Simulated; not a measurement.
## Nudged elastic band run: H12N5Ta

input.yaml

```yaml
crystal:
  periodic: [false, false, false]
  atoms:
    - { symbol: Ta, position_ang: [-0.200511, 0.222531, 0.072632] }
    - { symbol: "N", position_ang: [1.805276, 0.030006, 0.191695] }
    - { symbol: H, position_ang: [2.30042, -0.098689, 1.053123] }
    - { symbol: H, position_ang: [2.446019, 0.088627, -0.576909] }
    - { symbol: "N", position_ang: [-0.387956, 0.317156, 2.105773] }
    - { symbol: H, position_ang: [-0.595192, -0.442042, 2.729555] }
    - { symbol: H, position_ang: [-0.16113, 1.126322, 2.658394] }
    - { symbol: "N", position_ang: [0.068893, 0.006629, -1.94233] }
    - { symbol: H, position_ang: [-0.636172, 0.218093, -2.627862] }
    - { symbol: H, position_ang: [0.853227, -0.405953, -2.414249] }
    - { symbol: "N", position_ang: [-1.010795, 2.042186, -0.15008] }
    - { symbol: H, position_ang: [-1.662865, 2.458952, 0.488194] }
    - { symbol: H, position_ang: [-0.82641, 2.659124, -0.91925] }
    - { symbol: "N", position_ang: [-1.418159, -1.377467, 0.172525] }
    - { symbol: H, position_ang: [-1.979094, -1.633026, 0.963026] }
    - { symbol: H, position_ang: [-1.530929, -2.040515, -0.570252] }
    - { symbol: H, position_ang: [3.396307, -3.377548, 0.34809] }
    - { symbol: H, position_ang: [2.95767, -2.774689, 0.293226] }
basis:
  gaussian: { orbitals: def2-SVP }
hamiltonian:
  xc: hf
neb:
  order_check: false
  images: 5
  f_tol: 0.03
  max_iterations: 60
  final_atoms:
    - { symbol: Ta, position_ang: [-0.12654961, -0.44210992, 0.10024543] }
    - { symbol: "N", position_ang: [2.22326685, 0.37514127, 0.23129863] }
    - { symbol: H, position_ang: [2.38840067, 0.9992745, 1.00269434] }
    - { symbol: H, position_ang: [2.5287941, 0.81914493, -0.61809351] }
    - { symbol: "N", position_ang: [-0.03873846, -0.58703462, 2.13518418] }
    - { symbol: H, position_ang: [0.27570148, -1.36034337, 2.688481] }
    - { symbol: H, position_ang: [-0.36649053, 0.14814857, 2.73758298] }
    - { symbol: "N", position_ang: [0.29536735, -0.89156367, -1.84678092] }
    - { symbol: H, position_ang: [0.68871349, -1.73513364, -2.21653129] }
    - { symbol: H, position_ang: [0.07795652, -0.2617501, -2.59973916] }
    - { symbol: "N", position_ang: [-0.30043081, 1.5768969, -0.06886413] }
    - { symbol: H, position_ang: [0.38057704, 2.31213946, -0.06828753] }
    - { symbol: H, position_ang: [-1.2139887, 1.98224023, -0.17787528] }
    - { symbol: "N", position_ang: [-2.02032434, -1.04751265, -0.01301248] }
    - { symbol: H, position_ang: [-2.61818947, -1.19653181, 0.77820331] }
    - { symbol: H, position_ang: [-2.48012039, -1.32156487, -0.86105768] }
    - { symbol: H, position_ang: [0.93555375, -1.90584828, 0.3007785] }
    - { symbol: H, position_ang: [2.78910006, -0.44389594, 0.37107461] }
  initial_path:
    images:
      - { positions_ang: [[-0.200511, 0.222531, 0.072632], [1.805276, 0.030006, 0.191695], [2.30042, -0.098689, 1.053123], [2.446019, 0.088627, -0.576909], [-0.387956, 0.317156, 2.105773], [-0.595192, -0.442042, 2.729555], [-0.16113, 1.126322, 2.658394], [0.068893, 0.006629, -1.94233], [-0.636172, 0.218093, -2.627862], [0.853227, -0.405953, -2.414249], [-1.010795, 2.042186, -0.15008], [-1.662865, 2.458952, 0.488194], [-0.82641, 2.659124, -0.91925], [-1.418159, -1.377467, 0.172525], [-1.979094, -1.633026, 0.963026], [-1.530929, -2.040515, -0.570252], [3.396307, -3.377548, 0.34809], [2.95767, -2.774689, 0.293226]] }
      - { positions_ang: [[-0.12995948, 0.1517231, 0.04738192], [2.04216367, -0.03045295, 0.12841155], [2.53735157, -0.29358425, 0.95985162], [2.65683445, 0.16323104, -0.64044723], [-0.25557186, 0.22686398, 2.12270799], [-0.49456025, -0.56522378, 2.71995273], [-0.003842, 1.05818088, 2.66301557], [0.05029224, -0.00426912, -2.01582482], [-0.63772012, -0.08079808, -2.6460912], [0.79146912, -0.06773595, -2.51047607], [-0.98927299, 2.01014066, -0.1121888], [-1.60481351, 2.40049972, 0.59525293], [-0.84213142, 2.6255731, -0.91233938], [-1.34110769, -1.51393604, 0.1236497], [-1.96079469, -1.7287629, 0.90060846], [-1.36654909, -2.20543803, -0.61674685], [2.45169172, -2.81759544, 0.59453731], [2.51511934, -2.30871893, 0.47404557]] }
      - { positions_ang: [[-0.05940796, 0.0809152, 0.02213184], [2.27905133, -0.09091189, 0.0651281], [2.77428314, -0.4884795, 0.86658025], [2.86764991, 0.23783509, -0.70398547], [-0.12318773, 0.13657197, 2.13964299], [-0.39392849, -0.68840556, 2.71035046], [0.15344601, 0.99003976, 2.66763713], [0.03169148, -0.01516724, -2.08931963], [-0.63926825, -0.37968917, -2.66432041], [0.72971124, 0.27048109, -2.60670314], [-0.96775099, 1.97809532, -0.0742976], [-1.54676203, 2.34204743, 0.70231186], [-0.85785284, 2.5920222, -0.90542875], [-1.26405637, -1.65040508, 0.07477439], [-1.94249538, -1.8244998, 0.83819092], [-1.20216918, -2.37036106, -0.66324169], [1.50707643, -2.25764288, 0.84098462], [2.07256868, -1.84274887, 0.65486514]] }
      - { positions_ang: [[0.01114357, 0.0101073, -0.00311823], [2.515939, -0.15137084, 0.00184465], [3.0112147, -0.68337475, 0.77330887], [3.07846536, 0.31243913, -0.7675237], [0.00919641, 0.04627995, 2.15657798], [-0.29329674, -0.81158734, 2.70074819], [0.31073401, 0.92189863, 2.6722587], [0.01309072, -0.02606536, -2.16281445], [-0.64081637, -0.67858025, -2.68254961], [0.66795336, 0.60869814, -2.70293021], [-0.94622898, 1.94604998, -0.0364064], [-1.48871054, 2.28359515, 0.80937079], [-0.87357426, 2.5584713, -0.89851813], [-1.18700506, -1.78687412, 0.02589909], [-1.92419607, -1.9202367, 0.77577337], [-1.03778927, -2.53528409, -0.70973654], [0.56246115, -1.69769031, 1.08743193], [1.63001802, -1.3767788, 0.83568471]] }
      - { positions_ang: [[-0.03475416, -0.14063178, 0.03133632], [2.41838162, 0.0241332, 0.07832931], [2.80361003, -0.12249167, 0.8497707], [2.89524161, 0.48134106, -0.71771364], [-0.00678188, -0.16482491, 2.14944672], [-0.10363066, -0.99450602, 2.69665912], [0.0849925, 0.66398194, 2.69403346], [0.10718293, -0.31456479, -2.05746994], [-0.19763975, -1.03076471, -2.52721017], [0.47128775, 0.31854873, -2.66853319], [-0.73096292, 1.82299895, -0.04722565], [-0.86561468, 2.29310992, 0.51681801], [-0.98704574, 2.36639428, -0.65830385], [-1.46477816, -1.5404203, 0.01292857], [-2.1555272, -1.67900173, 0.77658335], [-1.51856631, -2.13071102, -0.76017692], [0.68682535, -1.7670763, 0.82521412], [2.0163787, -1.06581785, 0.68081468]] }
      - { positions_ang: [[-0.08065189, -0.29137085, 0.06579087], [2.32082423, 0.19963724, 0.15481397], [2.59600535, 0.43839142, 0.92623252], [2.71201785, 0.650243, -0.66790357], [-0.02276017, -0.37592976, 2.14231545], [0.08603541, -1.1774247, 2.69257006], [-0.14074901, 0.40606525, 2.71580822], [0.20127514, -0.60306423, -1.95212543], [0.24553687, -1.38294917, -2.37187073], [0.27462213, 0.02839931, -2.63413618], [-0.51569687, 1.69994792, -0.05804489], [-0.24251882, 2.30262469, 0.22426524], [-1.10051722, 2.17431726, -0.41808957], [-1.74255125, -1.29396647, -4.195e-05], [-2.38685834, -1.43776677, 0.77739333], [-1.99934335, -1.72613794, -0.8106173], [0.81118955, -1.83646229, 0.56299631], [2.40273938, -0.75485689, 0.52594465]] }
      - { positions_ang: [[-0.12654961, -0.44210992, 0.10024543], [2.22326685, 0.37514127, 0.23129863], [2.38840067, 0.9992745, 1.00269434], [2.5287941, 0.81914493, -0.61809351], [-0.03873846, -0.58703462, 2.13518418], [0.27570148, -1.36034337, 2.688481], [-0.36649053, 0.14814857, 2.73758298], [0.29536735, -0.89156367, -1.84678092], [0.68871349, -1.73513364, -2.21653129], [0.07795652, -0.2617501, -2.59973916], [-0.30043081, 1.5768969, -0.06886413], [0.38057704, 2.31213946, -0.06828753], [-1.2139887, 1.98224023, -0.17787528], [-2.02032434, -1.04751265, -0.01301248], [-2.61818947, -1.19653181, 0.77820331], [-2.48012039, -1.32156487, -0.86105768], [0.93555375, -1.90584828, 0.3007785], [2.78910006, -0.44389594, 0.37107461]] }
```

Run as:

```bash
$ dft run input.yaml --threads 4 --pin off --max-ram 5120MiB --backend cpu --events-out ev --progress --plain --runs-dir out
```

Output, in part (warnings, iteration lines, the closing report on the highest movable image, with atoms numbered from 0):

```
NEB end point (image 0): max|allowed force component| = 1.000e-2 eV/Å (the criterion of neb.relax_end_points is 1.000e-2)
NEB end point (image 6): max|allowed force component| = 1.850e-2 eV/Å (the criterion of neb.relax_end_points is 1.000e-2)
NEB iter   1: max|band force component| = 3.613e1 eV/Å  barrier→ = 9.8830 eV  barrier← = 10.0555 eV  Δτ_max = 0.2000 Å  (326 SCF iters)
NEB iter   2: max|band force component| = 4.230e0 eV/Å  barrier→ = 3.3598 eV  barrier← = 3.5323 eV  Δτ_max = 0.2000 Å  (196 SCF iters)
NEB iter   3: max|band force component| = 5.609e0 eV/Å  barrier→ = 2.0307 eV  barrier← = 2.2032 eV  Δτ_max = 0.1009 Å  (200 SCF iters)
NEB iter   4: max|band force component| = 1.782e0 eV/Å  barrier→ = 1.5394 eV  barrier← = 1.7119 eV  Δτ_max = 0.2000 Å  (179 SCF iters)
NEB iter   5: max|band force component| = 1.769e0 eV/Å  barrier→ = 1.1017 eV  barrier← = 1.2743 eV  Δτ_max = 0.2000 Å  (187 SCF iters)
NEB iter   6: max|band force component| = 1.355e0 eV/Å  barrier→ = 0.8833 eV  barrier← = 1.0558 eV  Δτ_max = 0.2000 Å  (180 SCF iters)
NEB iter   7: max|band force component| = 1.493e0 eV/Å  barrier→ = 0.7916 eV  barrier← = 0.9641 eV  Δτ_max = 0.1018 Å  (187 SCF iters)
NEB iter   8: max|band force component| = 5.438e-1 eV/Å  barrier→ = 0.6627 eV  barrier← = 0.8352 eV  Δτ_max = 0.1976 Å  (176 SCF iters)
NEB iter   9: max|band force component| = 5.157e-1 eV/Å  barrier→ = 0.4610 eV  barrier← = 0.6335 eV  Δτ_max = 0.1329 Å  (186 SCF iters)
NEB iter  10: max|band force component| = 7.280e-1 eV/Å  barrier→ = 0.4297 eV  barrier← = 0.6022 eV  CI = image 4  Δτ_max = 0.1990 Å  (180 SCF iters)
NEB iter  11: max|band force component| = 1.033e0 eV/Å  barrier→ = 0.6961 eV  barrier← = 0.8686 eV  CI = image 4  Δτ_max = 0.2000 Å  (180 SCF iters)
NEB iter  12: max|band force component| = 1.325e0 eV/Å  barrier→ = 1.0496 eV  barrier← = 1.2221 eV  CI = image 4  Δτ_max = 0.2000 Å  (177 SCF iters)
NEB iter  13: max|band force component| = 1.486e0 eV/Å  barrier→ = 1.4595 eV  barrier← = 1.6320 eV  CI = image 4  Δτ_max = 0.1991 Å  (180 SCF iters)
NEB iter  14: max|band force component| = 8.784e-1 eV/Å  barrier→ = 1.5640 eV  barrier← = 1.7365 eV  CI = image 4  Δτ_max = 0.2000 Å  (182 SCF iters)
NEB iter  15: max|band force component| = 7.930e-1 eV/Å  barrier→ = 1.6786 eV  barrier← = 1.8511 eV  CI = image 4  Δτ_max = 0.1389 Å  (183 SCF iters)
NEB iter  16: max|band force component| = 8.423e-1 eV/Å  barrier→ = 1.6950 eV  barrier← = 1.8675 eV  CI = image 4  Δτ_max = 0.0716 Å  (181 SCF iters)
NEB iter  17: max|band force component| = 3.310e-1 eV/Å  barrier→ = 1.6366 eV  barrier← = 1.8091 eV  CI = image 4  Δτ_max = 0.1158 Å  (182 SCF iters)
NEB iter  18: max|band force component| = 2.263e-1 eV/Å  barrier→ = 1.6239 eV  barrier← = 1.7964 eV  CI = image 4  Δτ_max = 0.0772 Å  (184 SCF iters)
NEB iter  19: max|band force component| = 1.690e-1 eV/Å  barrier→ = 1.6160 eV  barrier← = 1.7885 eV  CI = image 4  Δτ_max = 0.1149 Å  (183 SCF iters)
NEB iter  20: max|band force component| = 1.560e-1 eV/Å  barrier→ = 1.6087 eV  barrier← = 1.7812 eV  CI = image 4  Δτ_max = 0.1229 Å  (180 SCF iters)
NEB iter  21: max|band force component| = 1.611e-1 eV/Å  barrier→ = 1.6043 eV  barrier← = 1.7768 eV  CI = image 4  Δτ_max = 0.0613 Å  (179 SCF iters)
NEB iter  22: max|band force component| = 1.434e-1 eV/Å  barrier→ = 1.5982 eV  barrier← = 1.7707 eV  CI = image 4  Δτ_max = 0.0615 Å  (185 SCF iters)
NEB iter  23: max|band force component| = 1.546e-1 eV/Å  barrier→ = 1.5922 eV  barrier← = 1.7647 eV  CI = image 4  Δτ_max = 0.0308 Å  (182 SCF iters)
NEB iter  24: max|band force component| = 1.499e-1 eV/Å  barrier→ = 1.5888 eV  barrier← = 1.7613 eV  CI = image 4  Δτ_max = 0.0308 Å  (186 SCF iters)
NEB iter  25: max|band force component| = 1.308e-1 eV/Å  barrier→ = 1.5850 eV  barrier← = 1.7576 eV  CI = image 4  Δτ_max = 0.0308 Å  (187 SCF iters)
NEB iter  26: max|band force component| = 1.243e-1 eV/Å  barrier→ = 1.5814 eV  barrier← = 1.7539 eV  CI = image 4  Δτ_max = 0.0616 Å  (179 SCF iters)
NEB iter  27: max|band force component| = 1.085e-1 eV/Å  barrier→ = 1.5734 eV  barrier← = 1.7459 eV  CI = image 4  Δτ_max = 0.1228 Å  (174 SCF iters)
NEB iter  28: max|band force component| = 1.234e-1 eV/Å  barrier→ = 1.5549 eV  barrier← = 1.7274 eV  CI = image 4  Δτ_max = 0.0616 Å  (173 SCF iters)
NEB iter  29: max|band force component| = 1.603e-1 eV/Å  barrier→ = 1.5437 eV  barrier← = 1.7162 eV  CI = image 4  Δτ_max = 0.0618 Å  (177 SCF iters)
NEB iter  30: max|band force component| = 1.951e-1 eV/Å  barrier→ = 1.5316 eV  barrier← = 1.7041 eV  CI = image 4  Δτ_max = 0.0616 Å  (177 SCF iters)
NEB iter  31: max|band force component| = 2.276e-1 eV/Å  barrier→ = 1.5183 eV  barrier← = 1.6908 eV  CI = image 4  Δτ_max = 0.0615 Å  (177 SCF iters)
NEB iter  32: max|band force component| = 2.567e-1 eV/Å  barrier→ = 1.5043 eV  barrier← = 1.6768 eV  CI = image 4  Δτ_max = 0.1225 Å  (174 SCF iters)
NEB iter  33: max|band force component| = 3.268e-1 eV/Å  barrier→ = 1.4768 eV  barrier← = 1.6493 eV  CI = image 4  Δτ_max = 0.1232 Å  (171 SCF iters)
NEB iter  34: max|band force component| = 3.844e-1 eV/Å  barrier→ = 1.4554 eV  barrier← = 1.6279 eV  CI = image 4  Δτ_max = 0.1229 Å  (171 SCF iters)
NEB iter  35: max|band force component| = 3.771e-1 eV/Å  barrier→ = 1.4395 eV  barrier← = 1.6120 eV  CI = image 4  Δτ_max = 0.1228 Å  (169 SCF iters)
NEB iter  36: max|band force component| = 3.622e-1 eV/Å  barrier→ = 1.4219 eV  barrier← = 1.5944 eV  CI = image 4  Δτ_max = 0.1232 Å  (167 SCF iters)
NEB iter  37: max|band force component| = 4.289e-1 eV/Å  barrier→ = 1.4036 eV  barrier← = 1.5762 eV  CI = image 4  Δτ_max = 0.1232 Å  (170 SCF iters)
NEB iter  38: max|band force component| = 4.855e-1 eV/Å  barrier→ = 1.3884 eV  barrier← = 1.5609 eV  CI = image 4  Δτ_max = 0.1228 Å  (178 SCF iters)
NEB iter  39: max|band force component| = 4.945e-1 eV/Å  barrier→ = 1.3794 eV  barrier← = 1.5519 eV  CI = image 4  Δτ_max = 0.1223 Å  (180 SCF iters)
NEB iter  40: max|band force component| = 3.204e-1 eV/Å  barrier→ = 1.3731 eV  barrier← = 1.5456 eV  CI = image 4  Δτ_max = 0.0762 Å  (182 SCF iters)
NEB iter  41: max|band force component| = 2.060e-1 eV/Å  barrier→ = 1.3661 eV  barrier← = 1.5386 eV  CI = image 4  Δτ_max = 0.0734 Å  (182 SCF iters)
NEB iter  42: max|band force component| = 6.809e-2 eV/Å  barrier→ = 1.3690 eV  barrier← = 1.5415 eV  CI = image 4  Δτ_max = 0.0245 Å  (181 SCF iters)
NEB iter  43: max|band force component| = 5.511e-2 eV/Å  barrier→ = 1.3687 eV  barrier← = 1.5412 eV  CI = image 4  Δτ_max = 0.0284 Å  (184 SCF iters)
NEB iter  44: max|band force component| = 3.333e-2 eV/Å  barrier→ = 1.3684 eV  barrier← = 1.5409 eV  CI = image 4  Δτ_max = 0.0360 Å  (168 SCF iters)
NEB iter  45: max|band force component| = 3.616e-2 eV/Å  barrier→ = 1.3683 eV  barrier← = 1.5409 eV  CI = image 4  Δτ_max = 0.0180 Å  (169 SCF iters)
NEB iter  46: max|band force component| = 3.161e-2 eV/Å  barrier→ = 1.3683 eV  barrier← = 1.5408 eV  CI = image 4  Δτ_max = 0.0180 Å  (165 SCF iters)
NEB iter  47: max|band force component| = 3.063e-2 eV/Å  barrier→ = 1.3683 eV  barrier← = 1.5408 eV  CI = image 4  Δτ_max = 0.0180 Å  (151 SCF iters)
NEB iter  48: max|band force component| = 2.903e-2 eV/Å  barrier→ = 1.3683 eV  barrier← = 1.5408 eV  CI = image 4  Δτ_max = 0.0000 Å  (348 SCF iters)
Total energy: -9128.23179656 eV, -335.4563311857 hartree
Atom 0 at    -0.011694    -0.161775     0.099002 Å, force    -0.000042     0.000068     0.000391 eV/Å
Atom 1 at     2.187196    -0.062649     0.150881 Å, force     0.000271    -0.001426     0.000691 eV/Å
Atom 2 at     2.711947     0.135267     0.982308 Å, force    -0.000051     0.000583    -0.000104 eV/Å
Atom 3 at     2.753279     0.083523    -0.663975 Å, force    -0.000289    -0.000342    -0.000211 eV/Å
Atom 4 at     0.303050     0.042722     2.097208 Å, force     0.000657     0.000313     0.002684 eV/Å
Atom 5 at    -0.338973    -0.358998     2.757733 Å, force    -0.001378    -0.000988    -0.001723 eV/Å
Atom 6 at     1.043896     0.496389     2.596774 Å, force     0.000970     0.000520    -0.001543 eV/Å
Atom 7 at     0.402714    -0.084796    -1.889954 Å, force     0.000177    -0.000112    -0.000410 eV/Å
Atom 8 at    -0.206081    -0.529689    -2.554260 Å, force    -0.000148     0.000034     0.000138 eV/Å
Atom 9 at     1.168197     0.337281    -2.379965 Å, force     0.000102     0.000084     0.000339 eV/Å
Atom 10 at    -1.078816     1.528375     0.018277 Å, force    -0.000189     0.000164    -0.000026 eV/Å
Atom 11 at    -1.407273     2.031995     0.820769 Å, force    -0.000104     0.000014    -0.000207 eV/Å
Atom 12 at    -1.366186     1.978880    -0.830232 Å, force    -0.000138     0.000434     0.000097 eV/Å
Atom 13 at    -1.526590    -1.452165     0.102346 Å, force    -0.003438    -0.003067     0.000134 eV/Å
Atom 14 at    -2.489038    -1.169212     0.069348 Å, force     0.000714     0.002359    -0.000085 eV/Å
Atom 15 at    -1.450494    -2.451030     0.136218 Å, force     0.002171     0.000213     0.000040 eV/Å
Atom 16 at     0.991900    -2.015446     0.183118 Å, force    -0.000462    -0.000339     0.000257 eV/Å
Atom 17 at     1.731564    -1.328975     0.179707 Å, force     0.001178     0.001487    -0.000460 eV/Å
Dipole moment:    -0.036639     0.231664    -0.008246 e Å
```

The run converged. Neighbouring images differ by up to 1.3 eV, so the band resolves the path poorly. A vibrational analysis at the climbing image gives one clearly imaginary mode, 1628i cm⁻¹: a first-order saddle point. The orbitals stay closed-shell, which can raise the energy where a bond breaks towards radicals; this wasn't checked here.

Final band (atoms are numbered from 1 in the order of the input):

```json
{"image": "0", "path coordinate (Å)": "0.00", "energy (eV)": "0.00", "H17–H18 (Å)": "0.75", "Ta1–H17 (Å)": "5.10", "N2–H18 (Å)": "3.03"}
{"image": "1", "path coordinate (Å)": "1.56", "energy (eV)": "0.00", "H17–H18 (Å)": "0.75", "Ta1–H17 (Å)": "4.78", "N2–H18 (Å)": "2.99"}
{"image": "2", "path coordinate (Å)": "3.11", "energy (eV)": "0.07", "H17–H18 (Å)": "0.75", "Ta1–H17 (Å)": "4.12", "N2–H18 (Å)": "2.84"}
{"image": "3", "path coordinate (Å)": "4.67", "energy (eV)": "0.18", "H17–H18 (Å)": "0.75", "Ta1–H17 (Å)": "3.28", "N2–H18 (Å)": "2.54"}
{"image": "4", "path coordinate (Å)": "6.23", "energy (eV)": "1.37", "H17–H18 (Å)": "1.01", "Ta1–H17 (Å)": "2.11", "N2–H18 (Å)": "1.35"}
{"image": "5", "path coordinate (Å)": "9.22", "energy (eV)": "0.10", "H17–H18 (Å)": "2.48", "Ta1–H17 (Å)": "1.83", "N2–H18 (Å)": "1.01"}
{"image": "6", "path coordinate (Å)": "12.22", "energy (eV)": "-0.17", "H17–H18 (Å)": "2.36", "Ta1–H17 (Å)": "1.82", "N2–H18 (Å)": "1.01"}
```

Run time: 8.7 min on 4 threads of Arm Neoverse V2, on a shared host, peak memory 0.49 GiB.
